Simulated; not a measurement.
Reactions of C$_{6}$H$_{8}$, SMILES `CC1=CCC=C1`.

Calculated with an electronic-structure code (gas phase, PBE0-D4/def2-TZVP geometries, no zero-point term in ΔE). CCSD(T)/CBS adds triple-zeta CCSD(T) − MP2 to the extrapolated MP2 energy (def2 sets, frozen cores). This one scheme is used for every species, atoms too. Functionals use def2-TZVPP. Open shells (•) are unrestricted, without spin–orbit coupling. Spin–orbit coupling would lower the free atoms: a little for C. Elements past krypton have def2 core potentials. Bonds to Sb are less sure, by a few kJ/mol each and by 10 to 20 or more in all where they break to atoms, as the def2 sets lack core-valence functions. One conformer a species, not always the lowest.

| reaction | CCSD(T)/CBS(def2) (kcal/mol) |
| --- | --- |
| `CC1=CCC=C1` → 6 C• + 8 H• | 1475.5 |
| `CC1=CCC=C1` → `CC1C=CC=C1` | ? |
| `CC1=CCC=C1` → `C=C1CCC1=C` | ? |
| `CC1=CCC=C1` → `C=C1C=CCC1` | 2.6 |
| `CC1=CCC=C1` → `CC=C=C=CC` | 39.8 |
| `CC1=CCC=C1` + `CC(N)S` → `CSC(C)N` + `C1=CCC=C1` | 1.3 |
| `CC1=CCC=C1` → `C1=C[C@H]2C[C@H]2C1` | 12.9 |
| `CC1=CCC=C1` + `[OH][SbH][SiH3]` → `C[O][SbH][SiH3]` + `C1=CCC=C1` | 16.6 |
| `CC1=CCC=C1` → `C1=CCC=C1` + `[CH2]` (triplet) | 107.3 |
| `CC1=CCC=C1` + H₂ → `C1=CCC=C1` + CH₄ | ? |

(1) Fill in the missing values. (An estimate is asked.)

Largest T1 diagnostic: 0.014, for `[OH][SbH][SiH3]`.

Answers

(1) The program gave: `CC1=CCC=C1` → `CC1C=CC=C1`: +2.7 kcal/mol; `CC1=CCC=C1` → `C=C1CCC1=C`: +27.4 kcal/mol; `CC1=CCC=C1` + H₂ → `C1=CCC=C1` + CH₄: -12.9 kcal/mol.

Wall times of runs on species here (2 to 14 atoms): PBE0-D4/def2-TZVPP single point (14 runs), 0.05 to 11 s each on 2 to 4 threads, plus one NVIDIA H100 GPU for one of the runs; CCSD(T)/def2-TZVPP single point (14 runs), 0.1 s to 24 min each on 2 to 4 threads, plus one NVIDIA H100 GPU for 2 of the runs. They ran on various AMD EPYC, Arm Neoverse and Intel Xeon processors (where recorded). Some hosts and some GPUs were shared with other jobs. The program was a development build.
